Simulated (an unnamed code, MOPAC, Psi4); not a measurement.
Gas-phase reaction in SMILES: C=[SiH2] (CH4Si) [methylidenesilane] → [CH]=[SiH2] (CH3Si) + H atom (the C-H bond breaks)

Wanted: bond dissociation energy (enthalpy at 298 K), in kcal/mol. Terms: non-relativistic; UHF or UKS for open shells; no spin-orbit coupling; no dispersion term unless named; six Cartesian d functions in 6-31G* and its kin unless marked 5d. First-principles rows: single points at B3LYP-D3(BJ) geometries (unnamed code), with unscaled harmonic terms from B3LYP/6-31G* at its own minima. Semi-empirical rows: MOPAC heats of formation at their own minima for 298 K.

```csv
species,coefficient,"E at wB97X-D/6-31G* (Psi4), Eh","E at B3LYP/def2-TZVPD (unnamed code), Eh","H(298 K) - E, kcal/mol","heat of formation at AM1 (MOPAC), kcal/mol"
C=[SiH2] (CH4Si),-1,-329.89840,-329.99090,28.16,21.75
[CH]=[SiH2] (CH3Si),+1,-329.21619,-329.30857,20.00,59.87
H atom,+1,-0.50061,-0.50215,1.48,52.10
```

 1 Eh = 627.5095 kcal/mol.

Work the quantity out at each level.


- wB97X-D/6-31G*: the sum of coefficient times E is 0.18160 Eh, or 113.96 kcal/mol; the thermal terms add -6.68. Result: 107.3 kcal/mol.
- B3LYP/def2-TZVPD: the sum of coefficient times E is 0.18018 Eh, or 113.06 kcal/mol; the thermal terms add -6.68. Result: 106.4 kcal/mol.
- AM1: the sum of coefficient times heat of formation is 90.22 kcal/mol; it needs no thermal term. The CH3Si radical is strongly spin-contaminated at this level (⟨S²⟩ = 1.12, against 0.75 for a pure doublet), so this value is not that of a clean doublet.
